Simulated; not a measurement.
Problem. Charge is removed step by step from the 4d down level of Te3+, starting from [Kr] 4d(up 5, down 5) 5s2 5p1. Calculated with a radial shooting solver on a logarithmic mesh with Libxc functionals: scalar-relativistic Kohn-Sham, LDA (Slater exchange, Perdew-Wang correlation), spin-polarised, spherical densities, point nucleus; open shells are filled with parallel spins first (spin-orbit coupling, left out, can overturn this in heavy ions). At the starting occupation the eigenvalue is -72.367 eV. Estimate the energy to remove one whole electron from this level, the eigenvalue at the end, and how far E(n) bends from a straight line.

Solution. Delta-SCF 81.750 eV; final eigenvalue -91.363 eV; the deviation from the straight line is -2.374 eV at 0.5 electron removed, the largest on the grid computed. Slater's transition state (half an electron removed) gives 81.728 eV. Integrating minus the eigenvalue over the occupation (Janak's theorem) gives 81.774 eV. In this scalar-relativistic scheme the density is built from large components alone, so the theorem holds only approximately. The mean slope of the eigenvalue, de/dn, is 19.0 eV per electron.

Timing: 5 timed runs behind this took 0.25 s of wall time each, on one thread (processor not recorded).
